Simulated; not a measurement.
Program: an electronic-structure code.

Input file:

```yaml
crystal:
  periodic: [false, false, false]
  atoms:
    - { symbol: B, position_ang: [-0.085502, -0.206599, -0.078099] }
    - { symbol: O, position_ang: [0.169076, -0.252698, 1.351994] }
    - { symbol: H, position_ang: [-0.723241, -0.264586, 1.747861] }
    - { symbol: O, position_ang: [1.015505, -0.394146, -0.924419] }
    - { symbol: H, position_ang: [1.737993, -0.297564, -0.332058] }
    - { symbol: C, position_ang: [-1.472745, 0.0328, -0.879452] }
    - { symbol: H, position_ang: [-2.474247, -0.071894, -0.441502] }
    - { symbol: H, position_ang: [-1.302889, 0.963316, -1.390126] }
    - { symbol: H, position_ang: [-1.354871, -0.734281, -1.681835] }
basis:
  gaussian: { orbitals: def2-SVP }
hamiltonian:
  xc: pbe
  dispersion: d4
md:
  timestep: 0.5
  n_steps: 25
  ensemble: nve
  temperature: 300.0
  initial_velocities: maxwell_boltzmann
  seed: 512890
  masses: [{ species: H, mass: 3.016 }]
  dt: 0.5
```

Command:

```bash
$ dft run input.yaml --threads 1 --pin off --max-ram 2048MiB --backend cpu --events-out ev --progress --plain --runs-dir out
```

Q: What does the program answer?

A: The input was rejected before any iteration.

```
Error: YAML parse error: error: line 26 column 3: unknown field `dt`, expected one of timestep, n_steps, ensemble, temperature, temperature_schedule, friction, pressure, stress_2d, fix_cell, beads, quantum_up_to, nose_hoover, initial_velocities, initial_site_velocities, seed, constraints, density_extrapolation, masses
  --> <input>:26:3
   |
24 |   seed: 512890
25 |   masses: [{ species: H, mass: 3.016 }]
26 |   dt: 0.5
   |   ^ unknown field `dt`, expected one of timestep, n_steps, ensemble, temperature, temperature_schedule, friction, pressure, stress_2d, fix_cell, beads, quantum_up_to, nose_hoover, initial_velocities, initial_site_velocities, seed, constraints, density_extrapolation, masses
```

Timing: the PBE-D4/def2-SVP dynamics run behind this (9 atoms in its input) lasted 0.02 s of wall time on one thread of Intel Xeon 6975P-C (Granite Rapids). The host was shared, so the time is rough. The program was a development build.
